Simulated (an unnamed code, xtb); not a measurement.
C3H3F5O: 3 structures ranked

3 gas-phase structures of C3H3F5O, from a drawn sample of its isomers (lower ones may exist). Each was relaxed with GFN2-xTB; where two conformers were screened, the lower at r2SCAN-D4/def2-SVP is listed:

A. `FC(F)COC(F)(F)F`, a singlet
B. `FC[C@H](F)OC(F)(F)F`, a singlet
C. `O[C@H](C(F)F)C(F)(F)F`, a singlet

**Question.** Make a reasoned guess at their ranking by r2SCAN-D4/def2-SVP single-point energy.

**Answer.** Calculated order at r2SCAN-D4/def2-SVP: A (0.000), C (0.106), B (0.172) eV.

Energies above the lowest of each column, in eV; the last columns are at PBE0-D3(BJ)/def2-SVP geometries:

| structure | GFN2-xTB | HF/STO-3G | r2SCAN-D4/def2-SVP | PBE0-D3(BJ)/def2-SVP | CCSD(T)/def2-SVP + ΔMP2/def2-TZVPP |
| --- | --- | --- | --- | --- | --- |
| A | 0.001 | 0.000 | 0.000 | 0.000 | 0.000 |
| C | 0.555 | 0.513 | 0.106 | 0.142 | 0.027 |
| B | 0.000 | 0.007 | 0.172 | 0.149 | 0.109 |

Every level run on A puts it lowest or level with the lowest. Some further structures that were screened fall inside this span and aren't listed. Flexible structures stand in one conformer each, not always the lowest. ΔMP2 is the change of the MP2 energy from the smaller to the larger basis.

Programs: unnamed code, xtb 6.7.1.

Wall time of the runs with 12 atoms in the input: unnamed code (15 runs), 0.2 to 56 s each. They ran on 4 threads of Arm Neoverse V1. The hosts were shared with other jobs. The unnamed code was a development build.
